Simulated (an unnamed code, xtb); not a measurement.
## Relative energy of two structures of CH2AlClF

Structure X: a doublet given by its coordinates. Structure Y: `[F][Al][CH2]Cl`, a doublet. Both are isolated molecules in the gas phase, relaxed with PBE0-D3(BJ)/def2-SVP; the shapes shown needn't be the lowest conformers.

X (Å):

| atom | x (Å) | y (Å) | z (Å) |
| --- | --- | --- | --- |
| C | -1.4335 | 0.2946 | 1.0347 |
| Al | -0.4905 | 1.2558 | 2.4820 |
| Cl | 0.1985 | -0.3580 | 0.5004 |
| F | 0.0500 | 2.7983 | 2.1260 |
| H | -1.8453 | 0.8733 | 0.1967 |
| H | -2.0702 | -0.5683 | 1.2658 |

Close contacts (Å): C1–Al2 1.98, C1–Cl3 1.84, Al2–Cl3 2.65, Al2–F4 1.67, C1–H5 1.10, C1–H6 1.10.

Y (Å):

```
atom    x (Å)    y (Å)    z (Å)
   C   0.3427   0.2941  -0.0355
  Al  -1.3498   0.1925   1.0164
  Cl   1.7463  -0.1867   0.9651
   F  -2.7331   0.6000   0.1683
   H   0.2979  -0.3709  -0.9129
   H   0.5137   1.3186  -0.4034
```

Q: Estimate which is lower in electronic energy at CCSD(T)/def2-SVP + ΔMP2/def2-TZVPP, and by roughly how much.

A: Too close to call at this level: CCSD(T)/def2-SVP + ΔMP2/def2-TZVPP gives E(Y) − E(X) = +1.79 kcal/mol.

How the difference moves with the method:

```tsv
level	geometry	E(Y) − E(X) (kcal/mol)	departure from the last row (kcal/mol)	job, with rough time for the two
PBE0-D3(BJ)/def2-SVP	PBE0-D3(BJ)/def2-SVP	+1.40	−0.40	optimisation, 86 s
HF/def2-SVP	PBE0-D3(BJ)/def2-SVP	+0.76	−1.03	part of the CCSD(T) run
MP2/def2-SVP	PBE0-D3(BJ)/def2-SVP	+1.37	−0.43	part of the CCSD(T) run
CCSD(T)/def2-SVP	PBE0-D3(BJ)/def2-SVP	+1.47	−0.32	single point
CCSD(T)/def2-SVP + ΔMP2/def2-TZVPP	PBE0-D3(BJ)/def2-SVP	+1.79		single point, 36 s
```

The largest departure from CCSD(T)/def2-SVP + ΔMP2/def2-TZVPP is that of HF/def2-SVP, 1.03 kcal/mol. Levels run at GFN2-xTB geometries aren't shown. The last row adds to CCSD(T) the change of the MP2 difference between the two basis sets, here +0.32 kcal/mol.

With harmonic frequencies from PBE0-D3(BJ)/def2-SVP (ideal gas, rigid rotor, one conformer each, 298.15 K, 1 atm): on the last row, ΔE + ΔZPE = +1.57 kcal/mol. A mode under 50 cm⁻¹ makes harmonic enthalpies and free energies unreliable, so none is given.

Open shells are spin-unrestricted. The correlated steps freeze 12 core orbitals. Codes used: unnamed code; the last row on 1 thread of Intel(R) Xeon(R) Platinum 8259CL CPU @ 2.50GHz (Skylake/Cascade Lake) on a shared host.

Timing: 14 timed runs behind this (inputs of 6 atoms), on one thread of Intel Xeon Platinum 8259CL (Skylake/Cascade Lake). The machines were shared, and the unnamed code was a development build.
